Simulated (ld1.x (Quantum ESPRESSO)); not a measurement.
# Ra (Z = 88): RRKJ pseudisation with LDA (PZ), scalar-relativistic reference atom.

radium, norm-conserving RRKJ (Kleinman–Bylander form), made with ld1.x (Quantum ESPRESSO) 7.5 (LDA (PZ), scalar-relativistic). Core [Rn], reference 6d0 7s2 7p0. Waves: 7s (bound): rc 3.55 bohr; 7p (bound, empty): rc 4.20 bohr; 6d (bound, empty): rc 3.15 bohr. Local part: all-electron potential smoothed inside 3.25 bohr (lloc = -1). Core correction: none. rho0 = 0.001.

All-electron outer shells of the reference configuration (LDA (PZ), scalar-relativistic, ld1.x):

```json
{"shell": "6s", "level (eV)": "-35.18", "outermost node (bohr)": "0.86", "outermost maximum (bohr)": "1.51"}
{"shell": "6p", "level (eV)": "-16.70", "outermost node (bohr)": "0.98", "outermost maximum (bohr)": "1.84"}
{"shell": "7s", "level (eV)": "-3.42", "outermost node (bohr)": "1.99", "outermost maximum (bohr)": "4.00"}
{"shell": "6d", "level (eV)": "-1.44", "outermost node (bohr)": "1.22", "outermost maximum (bohr)": "3.03"}
{"shell": "7p", "level (eV)": "-1.06", "outermost node (bohr)": "2.56", "outermost maximum (bohr)": "5.74"}
```

Does this generation succeed?

No. ld1.x (Quantum ESPRESSO) 7.5 stopped with "compute_chi: n is too large": the Bessel-function wave could not be built (negative determinant in compute_phi), and the routine for χ then failed on it.

The run behind this lasted 0.19 s of wall time on one thread (processor not recorded).
